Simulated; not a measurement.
All-electron atom: the berkelium ion Bk+ in [Rn] 5f7.5 6d0.5 7s1 7p1 (fractional occupations, a model configuration).

Calculated with a radial shooting solver on a logarithmic mesh with Libxc functionals: scalar-relativistic Kohn-Sham, BLYP, spin-polarised, spherical densities, point nucleus; open shells are filled with parallel spins first (spin-orbit coupling, left out, can overturn this in heavy ions).

Energy parts (eV):
part                       energy
total                  -872898.13
kinetic                1054459.09
electron-nucleus      -2233891.67
Hartree                 320713.81
exchange-correlation    -14179.36

Orbitals (lengths in bohr, moments of r in powers of bohr; <r^-3> diverges for s and p1/2):
orbital	occ.	eigenvalue (eV)	<r^2>	<r>	<r^-3>
1s up	1	-132398.9	0.0002237	0.01257	-
1s down	1	-132398.9	0.0002237	0.01257	-
2s up	1	-25282.08	0.003321	0.05275	-
2s down	1	-25282.04	0.003321	0.05275	-
2p up	3	-20557.80	0.003069	0.04999	59780
2p down	3	-20557.76	0.003069	0.04999	59780
3s up	1	-6502.494	0.02130	0.1363	-
3s down	1	-6501.641	0.02130	0.1363	-
3p up	3	-5208.904	0.02340	0.1419	14810
3p down	3	-5208.002	0.02340	0.1419	14810
3d up	5	-4185.146	0.01958	0.1295	1561
3d down	5	-4184.430	0.01958	0.1295	1562
4s up	1	-1718.955	0.09720	0.2935	-
4s down	1	-1718.386	0.09721	0.2936	-
4p up	3	-1297.788	0.1154	0.3188	4006
4p down	3	-1297.313	0.1154	0.3188	4005
4d up	5	-908.3437	0.1251	0.3299	389.0
4d down	5	-907.8137	0.1250	0.3298	388.9
4f up	7	-507.1626	0.1203	0.3215	88.89
4f down	7	-506.3308	0.1202	0.3214	88.88
5s up	1	-403.7371	0.4034	0.6009	-
5s down	1	-401.0654	0.4015	0.5994	-
5p up	3	-270.4707	0.5183	0.6797	1004
5p down	3	-267.0497	0.5155	0.6778	1014
5d up	5	-139.4587	0.7035	0.7875	81.41
5d down	5	-135.4504	0.7007	0.7856	82.25
6s up	1	-70.4158	1.894	1.303	-
6s down	1	-66.7990	1.929	1.314	-
6p up	3	-37.9097	2.937	1.616	166.9
6p down	3	-35.1845	3.029	1.641	158.5
5f up	7	-20.1685	1.578	1.143	9.739
5f down	0.5	-16.2306	1.677	1.171	9.505
7s up	1	-12.3502	12.05	3.286	-
7s down	0	-10.9134	12.39	3.327	-
6d up	0.5	-10.8685	7.552	2.553	6.341
6d down	0	-9.2357	7.952	2.618	5.801
7p up	1	-7.0113	21.35	4.369	18.86

The highest occupied level is 7p up at -7.011 eV. The configuration is held as typed, so some empty levels lie below it. Summed over all electrons, <r^2> = 85.94 bohr^2, which gives a Langevin (diamagnetic) susceptibility term of -68.1 x 10^-6 cm^3/mol. The density falls to 0.001 e/bohr^3 at r = 5.05 bohr.

The calculation behind this took 0.54 s of wall time on one thread (processor not recorded).
